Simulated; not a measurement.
The numbers below are computed, except where a source is named.
The cerium ion Ce12+, 46 electrons, occupied as [Kr] 4d(3/2: 3, 5/2: 6) 5s1 (not the ground configuration). Level of theory: Dirac Kohn-Sham, relativistic LDA (MacDonald-Vosko exchange, VWN5 correlation), spin-unpolarised, spherical densities, finite nucleus; Fermi nuclear charge, rms radius 4.8771 fm (a radial shooting solver on a logarithmic mesh with Libxc functionals).

Spin-orbit splittings of the eigenvalues, e(l+1/2) - e(l-1/2), with zeta = 2 splitting/(2l+1) and mean radii in bohr:

shell  occ.  splitting (eV)  zeta (eV)  <r> j=l-1/2  <r> j=l+1/2
2p        6           442.1      294.7      0.08816      0.09434
3p        6           87.12      58.08       0.2684       0.2805
3d       10           18.83      7.530       0.2512       0.2550
4p        6           19.80      13.20       0.6432       0.6681
4d        9           3.663      1.465       0.7044       0.7123

The run behind this needed 0.09 s of wall time on one thread (processor not recorded).
